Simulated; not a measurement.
Ra, configuration [Rn] 7s2. All-electron calculation, scalar-relativistic Kohn-Sham, LDA (Slater exchange, Perdew-Wang correlation), spin-polarised, spherical densities, point nucleus. Program: a radial shooting solver on a logarithmic mesh with Libxc functionals.

Local quantities along the radius. ELF = 1/(1 + alpha^2) is the electron localisation function; alpha = (tau - tau_W)/tau_unif compares the Pauli kinetic energy density with that of the uniform gas (summed over spins); r v_xc is r times the local exchange-correlation potential of spin up (hartree bohr); 4 pi r^2 rho is in e/bohr; s = |grad rho|/(2 (3 pi^2)^(1/3) rho^(4/3)) is the reduced gradient. tau is taken from the large components.

r (bohr)	ELF	alpha	r v_xc	4 pi r^2 rho	s
0.0005687	1.000	0.01814	-0.07041	8.035	1.290
0.0007831	1.000	0.01972	-0.09108	12.63	1.065
0.001087	1.000	0.02214	-0.1180	19.76	0.8964
0.001497	0.999	0.02577	-0.1508	29.97	0.7794
0.002078	0.999	0.03174	-0.1922	44.62	0.6986
0.002862	0.998	0.04160	-0.2403	63.29	0.6519
0.003973	0.996	0.06010	-0.2966	85.74	0.6337
0.005471	0.991	0.09644	-0.3557	107.3	0.6437
0.007595	0.968	0.1808	-0.4150	122.5	0.6808
0.01046	0.870	0.3862	-0.4646	124.6	0.7292
0.0144	0.573	0.8628	-0.5047	115.6	0.7233
0.02	0.338	1.400	-0.5564	111.2	0.5282
0.02754	0.465	1.072	-0.6542	130.9	0.3029
0.03823	0.716	0.6297	-0.7877	164.2	0.3162
0.05264	0.682	0.6827	-0.8788	164.8	0.4447
0.07308	0.376	1.288	-0.9233	136.7	0.4125
0.1006	0.501	0.9975	-1.057	148.2	0.2057
0.1397	0.706	0.6453	-1.206	157.4	0.3481
0.1924	0.366	1.317	-1.184	106.6	0.4456
0.2649	0.495	1.011	-1.317	105.1	0.1527
0.3678	0.708	0.6415	-1.467	103.3	0.3647
0.5065	0.375	1.292	-1.312	51.83	0.5518
0.7031	0.523	0.9541	-1.288	34.09	0.3377
0.9683	0.602	0.8139	-1.270	22.77	0.5485
1.344	0.367	1.313	-1.129	10.73	0.6149
1.851	0.625	0.7740	-1.076	6.260	0.6363
2.57	0.500	1.000	-0.9427	2.709	1.026
3.539	0.209	1.946	-0.7923	1.009	1.104
4.873	0.720	0.6233	-0.7355	0.5142	1.187
6.765	0.991	0.09372	-0.6022	0.1690	2.427
9.316	1.000	0.01516	-0.3701	0.02174	6.521
12.93	1.000	0.002093	-0.1494	0.0007445	25.65

On this mesh the ELF has minima near r = 0.020, 0.086, 0.23, 0.60, 1.3, 3.5 bohr, which separate the shells, and maxima near 0.045 (0.74), 0.14 (0.71), 0.37 (0.71), 0.83 (0.65), 2.2 (0.66).

Self-consistent cycle (total energy in hartree, residual of the potential): 1: -24959.89904, 9e+00; 2: -24961.92531, 5e+00; 3: -24961.74720, 8e-01; 4: -24961.52201, 5e-02; 5: -24961.52745, 2e-02; 6: -24961.52978, 1e-02; 7: -24961.52980, 2e-03; 8: -24961.52983, 9e-05; 9: -24961.52983, 4e-05; 10: -24961.52983, 2e-05; 11: -24961.52983, 4e-06; 12: -24961.52983, 7e-08; 13: -24961.52983, 5e-09.

The run behind this took 0.33 s of wall time on one thread of Arm Neoverse V2. The host was shared with other jobs, which can slow a run.
